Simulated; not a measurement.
Exchange energies: the exact (Fock) value of the Kohn-Sham orbitals and density-functional approximations, in hartree. Species: Hs8+ [Rn] 5f14; Cd19+ [Ar] 3d10 4s1; Re+ [Xe] 4f14 5d5 6s1. Method: non-relativistic Kohn-Sham, LDA (Slater exchange, Perdew-Wang correlation), spin-polarised, spherical densities, point nucleus; computed with a radial shooting solver on a logarithmic mesh with Libxc functionals. Every spin shell is full or empty, so the densities are truly spherical. Functionals are evaluated on that one density, not self-consistently.

functional      Hs8+     Cd19+       Re+
exact       -557.795  -132.471  -309.755
LDA          -539.22   -125.22   -297.95
PBEsol       -548.89   -129.07   -304.37
RPBE         -556.47   -132.08   -309.41
PW91         -557.95   -132.27   -310.24
PW86         -555.08   -132.15   -308.97
SOGGA        -548.86   -129.04   -304.35
B86b         -557.62   -132.32   -310.11
G96          -560.46   -132.79   -311.52
EV93         -554.61   -132.32   -308.56
APBE         -558.80   -132.77   -310.89
TPSS         -555.02   -132.03   -308.80
r2SCAN       -556.41   -132.26   -309.48
Tao-Mo       -553.18   -131.29   -307.48
TASK         -548.88   -129.54   -304.19
MVS          -557.91   -132.40   -310.18

Time and hardware: 3 timed runs behind this took 0.17 to 0.36 s of wall time each, on one thread (processor not recorded).
